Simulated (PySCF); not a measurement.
Cl$_{4}$Hf, charge +1, doublet, geometry from GFN2-xTB (such geometries of metal compounds can be far from the true shape) (the multiplicity is a formal guess) (core potentials on Hf).

Input for PySCF:
```python
from pyscf import gto, scf, dft

mol = gto.M(
    atom='''
Hf    0.080592    0.159745   -0.315834
Cl    1.888001   -1.401210   -0.414010
Cl    0.891324    0.805312    1.705294
Cl   -1.815730    1.544462    0.130787
Cl   -1.304927   -1.625132   -0.084421
''',
    basis='def2-tzvp',
    ecp={'Hf': 'def2-tzvp'},
    charge=1,
    spin=1,
    verbose=4,
)

mf = dft.UKS(mol)
mf.xc = 'o3lyp'
mf = mf.density_fit(auxbasis='def2-universal-jkfit')
mf.kernel()
```

Problem. What is the computed nuclear repulsion energy (DF-O3LYP/def2-TZVP (PySCF))?

Solution. 448.5743 Eh

Problem. What is the computed HOMO energy (DF-O3LYP/def2-TZVP)?

Solution. -13.14 eV

Problem. Give the number of basis functions at the level DF-O3LYP/def2-TZVP.

Solution. 188

Problem. What Mulliken (on the basis functions themselves) charges in atom order does DF-O3LYP/def2-TZVP give?

Solution. Hf1 1.30, Cl2 -0.11, Cl3 -0.04, Cl4 -0.11, Cl5 -0.04

Problem. Give the <S^2> at the level DF-O3LYP/def2-TZVP.

Solution. 0.755

These values belong to the state on which the SCF converged, which isn't shown to be the lowest.
